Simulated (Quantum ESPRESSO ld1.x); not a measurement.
Po22+, 62 electrons, occupied as [Kr] 4d10 4f14 5s2. All-electron calculation, Dirac Kohn-Sham, BLYP, spin-unpolarised, spherical densities, point nucleus. Program: ld1.x of Quantum ESPRESSO 7.5.

Radial electron density D(r) = 4 pi r^2 rho(r):

r (bohr)  D(r) (e/bohr)
0.001937          35.08
0.002522          48.22
0.003284          64.33
0.004242          82.03
0.005523          100.5
0.007192          115.8
0.009365          124.0
0.0121            123.0
0.01575           115.1
0.02051           109.6
0.02671           117.7
0.0345            139.3
0.04492           157.4
0.05849           150.0
0.07617           128.4
0.09839           130.1
0.1281            148.9
0.1668            131.4
0.2155            92.62
0.2806            91.55
0.3654            98.60
0.4758            66.47
0.6146            28.93
0.8003            9.019
1.042             1.830
1.357            0.1579
1.753          0.004343

D(r) has 4 maxima, at r = 0.0103, 0.0479, 0.133, 0.340 bohr, and minima at 0.0207, 0.0852, 0.245 bohr, inside which lie 2.05, 10.99, 30.38 electrons.

The run behind this took 1.4 s on one thread (processor not recorded).
